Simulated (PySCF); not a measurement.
Several orderings of computed values.

Each SMILES stands for a single optimised conformer of the isolated species, non-relativistic unless stated. Electronic properties by PySCF.

The conformers computed, where there is a choice (atom-mapped SMILES and torsion angles):
- `[CH3:1][O:2]/[CH:3]=[CH:4]/[C@H:5]([CH3:6])[Cl:7]`: C1–O2–C3–C4 2°, C3–C4–C5–C6 -135°
- `[CH3:1][C:2]([CH3:3])([CH2:4][SiH3:5])[CH2:6][SiH2:7][SiH3:8]`: C1–C2–C4–Si5 63°, C1–C2–C6–Si7 -179°, C2–C6–Si7–Si8 180°
- `[CH3:1][O:2][C:3](=[O:4])[c:5]1[cH:6][cH:7][o:8][c:9](=[O:10])[cH:11]1`: C1–O2–C3–O4 0°, O2–C3–C5–C6 -179°
- `[CH3:1][CH2:2][S:3](=[O:4])(=[O:5])[OH:6]`: C1–C2–S3–O4 -51°, H–O6–S3–C2 122°
- `[CH3:1][C@@H:2]([SiH3:3])[Si@H:4]([CH3:5])[CH2:6][CH2:7][SiH3:8]`: C1–C2–Si4–C5 50°, C2–Si4–C6–C7 178°, Si4–C6–C7–Si8 178°
- `[CH3:1][C:2]([CH3:3])([CH3:4])[CH2:5][SiH:6]([SiH3:7])[SiH3:8]`: C1–C2–C5–Si6 -57°, C2–C5–Si6–Si7 70°
- `[S:1]=[CH:2][CH2:3][C:4]1=[CH:5][CH:6]=[N:7][CH:8][CH+:9]1`: S1–C2–C3–C4 -140°, C2–C3–C4–C5 116°
- `[CH2:1][C@H:2]([CH2:3][CH3:4])[CH:5]1[CH2:6][CH2:7]1`: C1–C2–C3–C4 65°, C1–C2–C5–C6 -84°

The conformers of `N[SiH](N)[C@@H]1CCCO1` and `C[C@H](N)C/C=N\[SiH2]O` aren't listed.

Question: Rank by dipole moment, highest first (PBE0/pcSseg-1 at GFN2-xTB geometries).
A. `CC(C)(C[SiH3])C[SiH2][SiH3]`
B. `[SiH3]C1=CC2=CC=CC=C2P=C1`
C. `[SiH3]c1cpcc2ccccc12`
D. `N#CCCl`
E. `CCS(=O)(=O)O`
F. `Cl[C@H](/C=C/OC)C`
G. `COC(=O)c1ccoc(=O)c1`

Answer: E (3.69 D), G (3.50 D), D (3.32 D), F (2.53 D), C (1.92 D), B (1.67 D), A (1.18 D).

Question: Give the two extremes of that set in atomic units.

Answer: `CC(C)(C[SiH3])C[SiH2][SiH3]`: 0.47 au; `CCS(=O)(=O)O`: 1.45 au.

Question: Rank by HOMO energy, lowest first (PBE0/pcSseg-1 at GFN2-xTB geometries).
A. `CC(C)(C[SiH3])C[SiH2][SiH3]`
B. `C[C@@H]([SiH3])[Si@H](C)CC[SiH3]`
C. `[SiH3]c1cpc2ccccc2c1`
D. `COC(=O)c1ccoc(=O)c1`
E. `N[SiH](N)[C@@H]1CCCO1`
F. `CO/C=C/[C@H](C)Cl`
G. `C[C@H](N)C/C=N\[SiH2]O`

Answer: A (-8.22 eV), B (-7.64 eV), D (-7.27 eV), E (-6.98 eV), F (-6.80 eV), G (-6.64 eV), C (-6.46 eV).

Question: By how much do the two ends of that ranking differ?

Answer: By 1.76 eV, between `[SiH3]c1cpc2ccccc2c1` and `CC(C)(C[SiH3])C[SiH2][SiH3]`.

Question: Rank by HOMO–LUMO gap, highest first (PBE0/pcSseg-1 at GFN2-xTB geometries).
A. `COC(=O)C1=CC(=O)OC=C1`
B. `N[SiH](N)[C@@H]1CCCO1`
C. `[SiH3]c1cpc2ccccc2c1`
D. `CC(C)(C)C[SiH]([SiH3])[SiH3]`
E. `C[C@H](N)C/C=N\[SiH2]O`

Answer: B (8.23 eV), D (7.62 eV), E (5.88 eV), A (4.65 eV), C (4.43 eV).

Question: Give the two extremes of that set in kcal/mol.

Answer: `[SiH3]c1cpc2ccccc2c1`: 102 kcal/mol; `N[SiH](N)[C@@H]1CCCO1`: 190 kcal/mol.

Question: Rank by smallest rotational constant, highest first (GFN2-xTB).
A. `[CH2][C@H](CC)C1CC1` [radical]
B. `CO/C=C/[C@H](C)Cl`
C. `S=CCC1=CC=N[CH][CH+]1` [radical]
D. `N#CCCl`

Answer: D (2.926 GHz), A (1.339 GHz), B (0.887 GHz), C (0.602 GHz).

Cost: 13 timed runs behind this (inputs of 6 to 26 atoms) needed 4.3 s to 4.8 min of wall time each (median 72 s), on one thread of various AMD EPYC, Arm Neoverse and Intel Xeon processors (where recorded). Some hosts were shared with other jobs.
